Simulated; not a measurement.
`FC1(Br)CC1` and `CC1(F)CC1` differ in one atom or group.

PBE0-D4/def2-TZVP geometries, multiplicity 1.

Scalar relativity is left out up to krypton. Spin–orbit coupling is left out; it splits and shifts lone-pair levels of the heavy atoms by tenths of an eV.

```
                                                                                  property  `FC1(Br)CC1`
                                          size of the dipole moment (B3LYP/def2-TZVPP) / D          2.18
                                                         LUMO energy (PBE/def2-TZVPP) / eV         -1.19
                                                     HOMO–LUMO gap (B3LYP/def2-TZVPP) / eV          7.12
                                                       HOMO energy (B3LYP/def2-TZVPP) / eV         -7.57
                                                       HOMO–LUMO gap (PBE/def2-TZVPP) / eV          5.29
ideal-gas entropy at 298 K and 1 bar (rigid rotor, harmonic PBE0-D4/def2-TZVP) / J/(mol·K)           312
```

**Question.** What does the change do to each property? (Best estimate.)

**Answer.** The calculation gave: 
| property | `CC1(F)CC1` | shift |
| --- | --- | --- |
| size of the dipole moment (B3LYP/def2-TZVPP) / D | 1.73 | -0.45 |
| LUMO energy (PBE/def2-TZVPP) / eV | 0.52 | 1.71 |
| HOMO–LUMO gap (B3LYP/def2-TZVPP) / eV | 8.66 | 1.54 |
| HOMO energy (B3LYP/def2-TZVPP) / eV | -7.66 | -0.09 |
| HOMO–LUMO gap (PBE/def2-TZVPP) / eV | 6.96 | 1.67 |
| ideal-gas entropy at 298 K and 1 bar (rigid rotor, harmonic PBE0-D4/def2-TZVP) / J/(mol·K) | 300 | -12 |

With PBE0 the HOMO falls by 0.06 eV and the LUMO rises by 1.52 eV, so the gap widens by about 1.58 eV. PBE moves the HOMO by 0.05 eV and ωB97M-V by -0.13 eV. The zero-point energy changes by 98.9 kJ/mol with +9 modes. Dipoles are sizes alone; their direction can turn.

Positive LUMOs are unbound, so they and the gaps depend on the basis.

B3LYP here is the variant with VWN-RPA as its local correlation; programs differ in this.

Wall-clock times of runs on species here (9 to 12 atoms): PBE0-D4/def2-TZVPP single point (2 runs), 0.9 to 1 s each; B97M-V/def2-TZVPP single point (2 runs), 2.5 s each; wB97M-V/def2-TZVPP single point (2 runs), 3 to 3.3 s each; PBE0-D4/def2-TZVP relaxation (2 runs), 4.9 to 8.5 s each; PBE0-D4/def2-TZVP vibrational analysis (2 runs), 48 to 63 s each. They ran on 4 threads of AMD EPYC 9R45. The hosts were shared, and the program was a development build.
